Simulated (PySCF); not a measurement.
`FC(F)(F)[SiH2][SiH3]`. Method used: PBE0-D3(BJ)/def2-TZVP geometry optimisation, gas phase in PySCF 2.14.0.

```
atom  x, y, z in Å
F1    -1.6389   -0.0102    1.5749
C2    -1.6602    0.1971    0.2445
F3    -1.6742    1.5310    0.0606
F4    -2.8392   -0.2687   -0.2023
Si5   -0.1506   -0.6367   -0.6389
Si6    1.8257    0.2717    0.2184
H7    -0.3229   -0.3652   -2.0877
H8    -0.2741   -2.0919   -0.3749
H9     2.9782   -0.3692   -0.4677
H10    1.8524    1.7351   -0.0308
H11    1.9079    0.0067    1.6771
```

Problem. Which two atoms are farthest apart?

Solution. F4···H9, 5.82 Å; the next longest distance is 5.11 Å.

Problem. Work out the bond lengths C2–F3, C2–F4, Si5–H7, Si5–H8, Si6–H9, Si6–H11 in Å.

Solution. For C2–F3 the difference vector is (-0.0140, 1.3339, -0.1839) Å, of length 1.3466 Å. C2–F3 1.347; C2–F4 1.344; Si5–H7 1.484; Si5–H8 1.484; Si6–H9 1.487; Si6–H11 1.485 Å.

Problem. Give the dihedral angles F4–C2–Si5–Si6, H8–Si5–Si6–H11, C2–Si5–Si6–H9.

Solution. F4–C2–Si5–Si6 180° (antiperiplanar); H8–Si5–Si6–H11 -57° (synclinal); C2–Si5–Si6–H9 180° (antiperiplanar). Dihedral signs follow IUPAC: positive where, seen along the central bond, the front bond turns clockwise onto the rear one.

Problem. Where is the centre of mass (commonest isotopes), and what is the radius of gyration?

Solution. Mass 129.988 u; centre at (-0.644, 0.114, 0.132) Å; Rg = √(Σ m r²/M) = 1.920 Å. As Ia + Ib + Ic = 2 Σ m r², the three principal moments sum to 958.5 u·Å².

Problem. What are the angles F1–C2–F4, F3–C2–F4, Si6–Si5–H7, C2–Si5–Si6, C2–Si5–H8, Si5–Si6–H9, H9–Si6–H11?

Solution. From the scalar product of the two bond vectors; for F1–C2–F4 it is -0.5230 Å² over 1.3466 × 1.3441 Å², cos θ = -0.2889. F1–C2–F4 106.8°; F3–C2–F4 106.8°; Si6–Si5–H7 112.6°; C2–Si5–Si6 108.9°; C2–Si5–H8 106.0°; Si5–Si6–H9 108.6°; H9–Si6–H11 109.5°.

Problem. How far apart are these pairs, which share no bond: F1···F4, F1···Si5, F1···H8, F1···H11, H7···H8?

Solution. F1···F4 2.160 Å (2 bonds apart); F1···Si5 2.740 Å (2 bonds apart); F1···H8 3.162 Å (3 bonds apart); F1···H11 3.548 Å (4 bonds apart); H7···H8 2.433 Å (2 bonds apart).

Problem. What is the repulsion energy of the bare nuclei, Σ ZA·ZB/RAB?

Solution. 387.02 Eh over 55 pairs, with full nuclear charges and distances in bohr; the largest single term is 44.36 Eh (Si5 with Si6).

Problem. Write the matrix of distances between heavy atoms (Å, lower triangle).

Solution. 
```
F1    0.000
C2    1.347  0.000
F3    2.161  1.347  0.000
F4    2.160  1.344  2.160  0.000
Si5   2.740  1.938  2.740  2.749  0.000
Si6   3.731  3.487  3.723  4.715  2.338  0.000
```

The point group is Cs within 0.08 Å; differences among equivalent distances and angles are scatter left by the optimiser. Whether it is a minimum is left open (no frequencies).

On Arm Neoverse V1, one thread, no GPU, shared host with 64 logical CPUs at a one-minute load of 48, this took 93 s of wall time and 0.99 GiB of memory at its peak. This is the geometry optimisation.
